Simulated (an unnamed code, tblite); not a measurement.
Cost and result up the ladder for (NaMe)2 ring (C₂H₆Na₂) (10 atoms). The state is a singlet with charge 0. Geometry: r2SCAN-D4/def2-SVP.

Cartesian coordinates in Å:
```
Na 0.692 -1.128 -0.207
C -0.713 -0.767 1.791
Na -0.675 1.143 0.221
C 0.706 0.765 -1.794
H -1.621 -1.402 1.698
H -0.004 -1.414 2.357
H -1.004 -0.027 2.572
H 0.803 1.874 -1.857
H 1.729 0.440 -2.096
H 0.088 0.516 -2.685
```

The unnamed code on 4 threads of Intel Xeon on a shared host; xTB runs through tblite. Times are rough, summed over both states, and most runs start from the orbitals of an earlier one. PBE0-D4/def2-TZVP serves as the yardstick here, not as an exact answer. The other state is a doublet.

The xTB rows come from tblite.

Raw xTB energies of ions are shifted by several eV.

```csv
level,functions,wall time,vertical IE (eV),difference from PBE0-D4/def2-TZVP (eV)
GFN2-xTB,22,-,10.53,3.85
GFN1-xTB,28,-,11.26,4.58
PBE-D4/def2-TZVP (with forces),162,7.1 s,6.52,-0.16
PBE0-D4/def2-TZVP,162,7.5 s,6.68,0.00
r2SCAN-D4/def2-TZVP,162,11 s,6.49,-0.19
```
